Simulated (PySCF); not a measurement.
**Telling isomers of C₃H₁₂Si₄ apart by NMR**

Theory: NMR shieldings at PBE0/pcSseg-1/GIAO, geometry from GFN2-xTB, in PySCF (fast rotation and ring inversion assumed for equivalent nuclei, a single conformation, non-relativistic, no solvent).

δ = σ(ref) − σ, references computed at the same level: TMS for $^{1}$H (σref 31.72) and $^{13}$C (σref 186.93). Where no couplings were computed, multiplicities follow the n + 1 count of equivalent neighbours, and m marks all less simple cases (inequivalent or close neighbours, rings, F or P nearby). Shifts are as computed. Against solution values, carbons near 30 ppm lie about +3 ppm off and those near 130 ppm about +5 ppm. Of 1211 compounds with measured shifts, 218 miss one by over three times the rms of a fit or turn the order of signals round; such compounds aren't used in these exercises.

(1) Tabulate the signals of `[SiH3][Si@H]1CC=C[SiH2][SiH2]1`, `C#C[SiH2][Si](C)([SiH3])[SiH3]`, `C#C[Si@@H](C)[SiH]([SiH3])[SiH3]` and their relative energies.

(2) What is the quickest way to tell C#C[SiH2][Si](C)([SiH3])[SiH3] from C#C[Si@@H](C)[SiH]([SiH3])[SiH3]?

(3) What is the quickest way to tell [SiH3][Si@H]1CC=C[SiH2][SiH2]1 from C#C[Si@@H](C)[SiH]([SiH3])[SiH3]?

(4) What is the quickest way to tell [SiH3][Si@H]1CC=C[SiH2][SiH2]1 from C#C[SiH2][Si](C)([SiH3])[SiH3]?

## Answers

(1) 
```json
{"SMILES": "[SiH3][Si@H]1CC=C[SiH2][SiH2]1", "carbon types": "2×CH 1×CH2", "δC": "159.5, 123.1, 18.6", "δH": "7.24 (m, 1H), 5.95 (m, 1H), 4.26 (m, 1H), 4.24 (m, 1H), 4.15 (m, 1H), 3.46 (d, 3H), 3.45 (m, 1H), 3.20 (m, 1H), 2.21 (m, 1H), 1.53 (m, 1H)", "E rel. (kcal/mol)": "0.0"}
{"SMILES": "C#C[SiH2][Si](C)([SiH3])[SiH3]", "carbon types": "1×C 1×CH 1×CH3", "δC": "106.6, 83.9, -6.4", "δH": "4.44 (d, 2H), 3.56 (s, 6H), 1.98 (t, 1H), 0.44 (s, 3H)", "E rel. (kcal/mol)": "28.2"}
{"SMILES": "C#C[Si@@H](C)[SiH]([SiH3])[SiH3]", "carbon types": "1×C 1×CH 1×CH3", "δC": "106.1, 89.1, -1.3", "δH": "4.81 (m, 1H), 3.63 (d, 3H), 3.60 (d, 3H), 3.17 (m, 1H), 2.02 (d, 1H), 0.44 (d, 3H)", "E rel. (kcal/mol)": "25.7"}
```

Energies are electronic energies at PBE0/pcSseg-1 on these geometries, without zero-point or thermal terms, each for the one conformer computed, which needn't be the lowest.

(2) Both give the same number of carbon signals, with the same numbers of each carbon type, so the positions decide. The first has an alkyne carbon (C) at 83.9 ppm, the second an alkyne carbon (C) at 89.1 ppm. Their most deshielded carbons lie at 106.6 and 106.1 ppm.

(3) Both give the same number of carbon signals, but DEPT or the intensities differ. The first has an allylic sp3 CH2 bonded to Si at 18.6 ppm, the second an alkyne carbon (C) at 89.1 ppm. Their most deshielded carbons lie at 159.5 and 106.1 ppm. In the proton spectra the most deshielded non-exchanging signals are 7.24 (m, 1H) and 4.81 (m, 1H).

(4) Both give the same number of carbon signals, but DEPT or the intensities differ. The first has an allylic sp3 CH2 bonded to Si at 18.6 ppm, the second an alkyne carbon (C) at 83.9 ppm. Their most deshielded carbons lie at 159.5 and 106.6 ppm. In the proton spectra the most deshielded non-exchanging signals are 7.24 (m, 1H) and 4.44 (d, 2H).

Run times: 3 timed runs behind this (PBE0/pcSseg-1 NMR shielding; inputs of 19 atoms) took 47 to 59 s of wall time each, on one thread of Arm Neoverse V1. The hosts were shared with other jobs.
